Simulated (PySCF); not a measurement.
# Computed vibrations of Lu(CH3)3

Lu(CH3)3 (singlet in the valence; each metal's 4f electrons, 14 of them, lie in its core potential, out of spins and levels). PySCF 2.14.0, RKS PBE0, Lu lcecp-1-SVP with ECP60, C def2-SVP, H def2-SVP; non-relativistic Hamiltonian with scalar-relativistic core potentials where named; density fitting; no spin-orbit coupling. Central differences of gradients.

```xyz
13

Lu    0.0000    0.0000    0.0000
C     2.3387   -0.0079    0.0000
H     2.7720    0.5125   -0.8778
H     2.7720    0.5125    0.8778
H     2.7830   -1.0223    0.0000
C    -1.1625    2.0293    0.0000
H    -1.8299    2.1444   -0.8778
H    -1.8299    2.1444    0.8778
H    -0.5062    2.9212    0.0000
C    -1.1762   -2.0214    0.0000
H    -0.9422   -2.6569   -0.8778
H    -0.9422   -2.6569    0.8778
H    -2.2768   -1.8990    0.0000
```

Run from Python with OMP_NUM_THREADS=2. Where DIIS fails, smearing, a level shift and second-order steps follow.
It took 3.3 min on 2 threads of Arm Neoverse V2 (shared host).

Problem. What are the harmonic wavenumbers and infrared intensities?

Solution. Modes are labelled in C3h; negative numbers are unstable modes, those under 60 cm⁻¹ near the noise; a finer grid moves soft modes by up to 10 cm⁻¹.
| cm⁻¹ | km/mol | symmetry |
| --- | --- | --- |
| -64 | – | a'' |
| -57 | – | e'' |
| -57 | – | e'' |
| -43 | – | a'' |
| 96 | 0.6 | e' |
| 96 | 0.6 | e' |
| 356 | 0.0 | a' |
| 370 | 0.0 | e'' |
| 370 | 0.0 | e'' |
| 396 | 174.6 | a'' |
| 404 | 33.3 | e' |
| 404 | 33.3 | e' |
| 436 | 0.0 | a' |
| 502 | 94.0 | e' |
| 502 | 94.0 | e' |
| 1157 | 29.4 | e' |
| 1157 | 29.4 | e' |
| 1159 | 0.0 | a' |
| 1406 | 3.4 | e' |
| 1406 | 3.4 | e' |
| 1406 | 0.0 | a' |
| 1407 | 1.2 | a'' |
| 1410 | 0.0 | e'' |
| 1410 | 0.0 | e'' |
| 2994 | 9.4 | e' |
| 2994 | 9.4 | e' |
| 2996 | 0.0 | a' |
| 3078 | 0.0 | e'' |
| 3078 | 0.0 | e'' |
| 3078 | 57.8 | a'' |
| 3091 | 0.0 | a' |
| 3092 | 27.2 | e' |
| 3092 | 27.2 | e' |

Problem. Is this a minimum?

Solution. No: 4 unstable; the lowest moves the atoms so:
```
Lu   0.00  0.00 -0.02
C    0.00  0.00  0.07
H    0.01 -0.28 -0.09
H   -0.01  0.28 -0.09
H    0.00  0.00  0.39
C    0.00  0.00  0.07
H    0.24  0.15 -0.09
H   -0.24 -0.15 -0.09
H    0.00  0.00  0.39
C    0.00  0.00  0.07
H   -0.25  0.13 -0.09
H    0.25 -0.13 -0.09
H    0.00  0.00  0.39
```

An lcecp potential fixes the number of 4f electrons, so in runs with it no electron can move into or out of that shell.
